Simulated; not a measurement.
Reactions of CH6BClSi (`B[SiH](C)Cl`).

Isolated molecules relaxed with PBE0-D4/def2-TZVP; ΔE leaves out vibrations. CCSD(T)/CBS is the MP2 limit (def2-TZVPP, def2-QZVPP) plus CCSD(T) − MP2 in def2-TZVPP, frozen cores. This one scheme is used for every species. Functionals use def2-TZVPP. Elements past krypton have def2 core potentials. For Br, Ge, Se, Sn outer-core shells are correlated without core-valence functions, which leaves a few kJ/mol of doubt a bond. Scalar relativity is left out up to krypton. One conformer a species, not always the lowest. Close contacts that the SMILES don't draw, and that count in the energies: Br···B 2.50 Å in `B[SiH](Cl)Br`.

| reaction | PBE-D4 (kJ/mol) | HF/CBS(def2) (kJ/mol) |
| --- | --- | --- |
| `B[SiH](C)Cl` + `[OH][GeH2][CH2][SiH3]` → `B[SiH](C)[SiH3]` + `[OH][GeH2][CH2]Cl` | 147 | 186 |
| `B[SiH](C)Cl` + `CO[SiH2][GeH3]` → `B[SiH2]C` + `CO[SiH](Cl)[GeH3]` | -1 | -1 |
| `B[SiH](C)Cl` + `C#C[SiH](F)F` → `B[SiH](C)C#C` + `F[SiH](F)Cl` | -2 | -1 |
| `B[SiH](C)Cl` + H₂O → `C[SiH](O)Cl` + BH₃ | -105 | -149 |
| `B[SiH](C)Cl` + SiH₄ → `B[SiH](C)[SiH3]` + HCl | 76 | 120 |
| `B[SiH](C)Cl` + HBr → `B[SiH](Cl)Br` + CH₄ | -112 | -72 |
| `B[SiH](C)Cl` + `OCC[SiH2]S` → `B[SiH](C)CO` + `S[SiH2]CCl` | 154 | 171 |
| `B[SiH](C)Cl` + `[Cl][SnH2][SeH]` → `C[Se][SnH2][Cl]` + `B[SiH2]Cl` | 52 | 49 |
| `B[SiH](C)Cl` + `O[SiH2]S[SiH2]Cl` → `CO[SiH2]S[SiH2]Cl` + `B[SiH2]Cl` | 106 | 90 |
| `B[SiH](C)Cl` → `BC` + `[SiH]Cl` | 173 | 154 |

Task: Give the CCSD(T)/CBS values in the same order. (Best estimate.)

Result: Computed: 171, -2, -2, -124, 94, -98, 164, 51, 107, 173 kJ/mol.

Largest T1 diagnostic: 0.013, for `[SiH]Cl`.

Wall-clock times of runs on species here (2 to 14 atoms): PBE-D4/def2-TZVPP single point (28 runs), 0.25 to 10 s each on 2 to 4 threads, plus one NVIDIA H100 GPU for one of the runs; PBE0-D4/def2-TZVP vibrational analysis (22 runs), 0.8 s to 2.9 min each on 2 to 4 threads. They ran on various AMD EPYC, Arm Neoverse and Intel Xeon processors (where recorded). Some hosts and some GPUs were shared with other jobs. The program was a development build.
